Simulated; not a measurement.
The gradient vanishes at this geometry of CH5 (charge -1), reached from a start meant as [CH5]−, here in pieces CH4 + H.

```xyz
6

C      0.4478     0.0000     0.0000
H      0.0508     0.0000     1.0161
H      1.5484     0.0000     0.0000
H      0.0508     0.8800    -0.5081
H     -2.7098     0.0000     0.0000
H      0.0508    -0.8800    -0.5081
```
Charge -1, spin multiplicity 1.

Problem. A frequency calculation with frozen-core CCSD(T)/def2-TZVPD, restricted follows. What does it show?

Solution. Saddle of order 2, 106i, 106i cm⁻¹. Harmonic wavenumbers (cm⁻¹): 106i, 106i, 326, 1310, 1315, 1315 (the lowest ones). The lowest imaginary mode moves mainly H4, H6, H5, H3. Stepping along the imaginary modes and relaxing lowers the energy by 11.42 kJ/mol: the bonds are kept (pieces CH4 + H), in a shape that is tetrahedral (that point against this one: another conformation or arrangement), and the point group is then C3v (minimum). Which piece holds the charge is not read from the run.
